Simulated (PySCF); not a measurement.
From orbital energies to the Hartree-Fock energy

System: methane (CH4), singlet, at a GFN2-xTB geometry. Level: HF/pcseg-1 (PySCF). Sums are taken with unrounded values, so a last digit can differ.

Occupied orbital energies (Eh, each doubly occupied): -11.19954, -0.94642, -0.54756, -0.54756, -0.54756. One-electron energy -79.86381 Eh, nuclear repulsion 13.53267 Eh.

Problem. Work out the total energy, and say why twice the sum of orbital energies isn't the electronic energy.

Solution. Twice the sum of the occupied levels is -27.57725 Eh. It holds the one-electron energy once and the electron-electron energy twice, since each pair is counted from both sides: 2Σε = E1 + 2 E2. So E2 = (-27.57725 - (-79.86381))/2 = 26.14328 Eh, and E = E1 + E2 + E_nuc = -40.18786 Eh. PySCF's converged energy is -40.18786 Eh.
